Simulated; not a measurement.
```yaml
crystal:
  periodic: [false, false, false]
  atoms:
    - {symbol: O, position_ang: [-0.354782, 2.626399, -0.665789]}
    - {symbol: In, position_ang: [0.716928, 1.324070, 0.358686]}
    - {symbol: S, position_ang: [-0.785981, -0.246813, 1.498047]}
    - {symbol: Si, position_ang: [-0.316262, -1.676429, 0.049890]}
    - {symbol: F, position_ang: [0.632615, -0.896645, -1.035714]}
    - {symbol: H, position_ang: [-1.290442, 2.409518, -0.643473]}
    - {symbol: H, position_ang: [2.389626, 1.434512, 0.592912]}
    - {symbol: H, position_ang: [0.500278, -2.806154, 0.547261]}
    - {symbol: H, position_ang: [-1.491971, -2.168458, -0.701819]}
basis:
  gaussian: {orbitals: def2-SVP}
total_charge: 1
magnetization: {spin_polarized: true, initial_magnetization: 2}
hamiltonian: {xc: {name: HSE06}}
correlation: {method: rpa, electrons: outside_noble_gas}
```

```sh
$ dft run in.yaml --threads 4 --pin off --events-out ev --progress --plain --max-ram 10444MiB
```

Output, abridged:

```
Error: a molecule whose nuclei and cores have a total charge of 72 cannot have a net charge of 1 together with 2 unpaired electrons
```

Task: What is wrong with this run?

Result: The number of unpaired electrons doesn't fit the electron count. The input was rejected before any iteration.

HSE06 is defined as in plane-wave codes.
